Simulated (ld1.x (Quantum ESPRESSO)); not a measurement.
# Logarithmic derivatives: Es (Z = 99), PAW

ld1.x (Quantum ESPRESSO) 7.5 input, shortened:

```
&input
   title='Es', zed=99., rel=2, dft='PZ', iswitch=3,
   config='[Rn] 5f11 6d0 7s1.75 7p0.25', rel_dist='average'
 /
 &inputp
   pseudotype=3, lpaw=.true., tm=.true., lloc=-1, rcloc=1.20,
   nlcc=.true., new_core_ps=.true., rcore=0.65,
   which_augfun='BESSEL', rmatch_augfun=0.90
 /
8
6S  1  0   2.00   0.00  1.65  1.90  0.0
7S  2  0   1.75   0.00  1.65  1.90  0.0
6P  2  1   6.00   0.00  2.15  2.60  0.0
7P  3  1   0.25   0.00  2.15  2.60  0.0
5D  3  2  10.00   0.00  1.00  1.10  0.0
6D  4  2   0.00   0.00  1.00  1.10  0.0
5F  4  3  11.00   0.00  1.35  1.50  0.0
5F  4  3   0.00   1.90  1.35  1.50  0.0
 &test
   configts(1)='5d10 5f11 6s2 6p6 6d0 7s1.75 7p0.25'
 /
```

Open shells are filled in proportion to 2j + 1 (rel_dist='average').

The phase is arctan(r·u′/u) with u = r·R(r), unwrapped; energies in Ry, scanned from -12 to 5 Ry. A pole is an energy at which the radial function vanishes at the test radius. The pseudo phase is shifted by a multiple of π to meet the all-electron one at the reference energy, and phase errors are pseudo minus all-electron; the curves can meet again beyond the range given. Levels narrower than the energy grid can be missing from the lists of poles.

| channel | radius (bohr) | reference energy (Ry) | poles, all-electron | poles, pseudo | unbroken range about the reference energy with phases within 0.05 rad | phase error 1 Ry above the reference energy (rad) |
| --- | --- | --- | --- | --- | --- | --- |
| s | 2.85 | -0.33 | -4.26, 2.50 | -4.26, 2.48 | the whole range | -0.001 |
| p1/2 | 2.85 | -0.12 | -2.54, 3.67 | -2.54 | -2.7 to 0.2 | +0.981 |
| p3/2 | 2.85 | -0.08 | -1.35, 4.94 | -1.34 | below 0.8 | +0.065 |
| d3/2 | 2.85 | -0.11 | 0.98 | 0.98 | below 3.5 | -0.000 |
| d5/2 | 2.85 | -0.08 | 1.16 | 1.16 | below 3.6 | -0.000 |
| f5/2 | 2.85 | -0.44 | -0.38, 4.28 | -0.38, 4.26 | the whole range | -0.000 |
| f7/2 | 2.85 | -0.31 | -0.24, 4.36 | -0.24, 4.35 | the whole range | -0.000 |

The ghost test of this file was not conclusive.

Phases in the p3/2 channel:

| E (Ry) | all-electron | pseudo |
| --- | --- | --- |
| -12.00 | 1.466 | 1.467 |
| -11.52 | 1.464 | 1.465 |
| -11.04 | 1.461 | 1.462 |
| -10.56 | 1.459 | 1.460 |
| -10.08 | 1.456 | 1.457 |
| -9.60 | 1.453 | 1.454 |
| -9.12 | 1.449 | 1.451 |
| -8.64 | 1.446 | 1.447 |
| -8.16 | 1.441 | 1.443 |
| -7.68 | 1.437 | 1.439 |
| -7.20 | 1.432 | 1.435 |
| -6.72 | 1.426 | 1.429 |
| -6.24 | 1.419 | 1.423 |
| -5.76 | 1.412 | 1.417 |
| -5.28 | 1.403 | 1.409 |
| -4.80 | 1.392 | 1.399 |
| -4.32 | 1.379 | 1.387 |
| -3.84 | 1.361 | 1.371 |
| -3.36 | 1.335 | 1.347 |
| -2.88 | 1.294 | 1.308 |
| -2.40 | 1.200 | 1.219 |
| -1.92 | 0.594 | 0.635 |
| -1.44 | -1.511 | -1.509 |
| -0.96 | -1.698 | -1.694 |
| -0.48 | -1.783 | -1.781 |
| 0.00 | -1.865 | -1.865 |
| 0.48 | -1.985 | -1.975 |
| 0.96 | -2.225 | -2.150 |
| 1.44 | -2.877 | -2.484 |
| 1.92 | -3.885 | -3.124 |
| 2.40 | -4.316 | -3.798 |
| 2.88 | -4.487 | -4.160 |
| 3.36 | -4.576 | -4.341 |
| 3.84 | -4.632 | -4.445 |
| 4.32 | -4.672 | -4.511 |
| 4.80 | -4.704 | -4.558 |

Run time: the run behind this took 4 s of wall time on one thread (processor not recorded).
